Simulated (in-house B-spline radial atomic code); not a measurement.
# Ionising Th IV (Th3+) with different functionals

Computed with a B-spline radial code for spherical atoms: four-component Dirac-Coulomb Hamiltonian, Fermi nucleus of rms radius 5.7848 fm, spin-restricted, spherical fractional occupations for the functionals, and exact exchange of hybrids averaged over the configuration. The ionisation energy is the difference of two self-consistent energies, [Rn] 5f1 → [Xe] 4f14 5d10 6s2 6p6, without Breit or QED terms; ε is the level of the shell that loses the electron (mean over j). The electron is taken from both j subshells in proportion to 2j + 1, so the result is a j average, not the step between ground levels.

```json
{"method": "PBE0", "rung": "global hybrid", "ΔSCF (eV)": "28.72", "-ε(5f) (eV)": "24.09"}
{"method": "HSE06", "rung": "range-separated hybrid", "ΔSCF (eV)": "28.67", "-ε(5f) (eV)": "23.64"}
{"method": "CAM-B3LYP", "rung": "range-separated hybrid", "ΔSCF (eV)": "28.64", "-ε(5f) (eV)": "25.50"}
{"method": "LC-wPBE", "rung": "range-separated hybrid", "ΔSCF (eV)": "28.68", "-ε(5f) (eV)": "26.91"}
```

Task: Among the functionals, which spreads more, the ΔSCF values or the orbital energies?

Result: The orbital energies: ΔSCF values span about 0.08 eV and the orbital energies 3.28 eV; here energy differences depend much less on the functional than eigenvalues do.

Task: How do they compare with the NIST value?

Result: NIST lists 28.65 eV ± 0.025 (measured, ground level to ground level). Errors run from -0.01 to +0.07 eV; CAM-B3LYP is closest (-0.01 eV), though others lie within the uncertainty of it, and part of that can be cancellation, since the calculations leave out Breit-QED terms, spin polarisation, the choice among j levels, multiplet and fine-structure energies.

Time and hardware: 4 timed runs behind this took 2.1 to 9.4 s of wall time each, on one thread (processor not recorded).
